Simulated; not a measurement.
An input meant for the cluster Pt₃H₂⁺ (charge 1, doublet).

```yaml
crystal:
  periodic: [true, true, true]
  atoms:
    - {symbol: Pt, position_ang: [-0.719988, -1.096434, -0.354227]}
    - {symbol: Pt, position_ang: [0.001620, 1.003266, 0.916382]}
    - {symbol: Pt, position_ang: [1.334521, 0.173228, -1.044120]}
    - {symbol: H, position_ang: [-0.773566, 1.872079, -0.036166]}
    - {symbol: H, position_ang: [0.157424, -1.952149, 0.518131]}
basis:
  gaussian: {orbitals: def2-SVP}
total_charge: 1
magnetization: {spin_polarized: true, initial_magnetization: 1}
hamiltonian: {xc: {name: PBE}, dispersion: d4}
output: {forces: true}
```

```sh
$ dft run in.yaml --threads 2 --pin off --events-out ev --progress --plain --max-ram 4352MiB
```

It prints (some lines left out):

```
Error: YAML parse error: error: line 2 column 3: crystal: missing field `lattice` (a structure is typed as `lattice` and `atoms`, a molecule's as `atoms` in Å alone, or read from a run's directory, `checkpoint`)
 --> <input>:2:3
1 | crystal:
2 |   periodic: [true, true, true]
3 |   atoms:
4 |     - {symbol: Pt, position_ang: [-0.719988, -1.096434, -0.354227]}
```

**Question.** What is wrong with this run?

**Answer.** The species is marked periodic without a cell. The input was rejected before any iteration.

Time and hardware: the run behind this (5 atoms in its input) lasted 0.05 s of wall time on 2 threads of Intel Xeon 6975P-C. The host was shared, and the program was a development build.
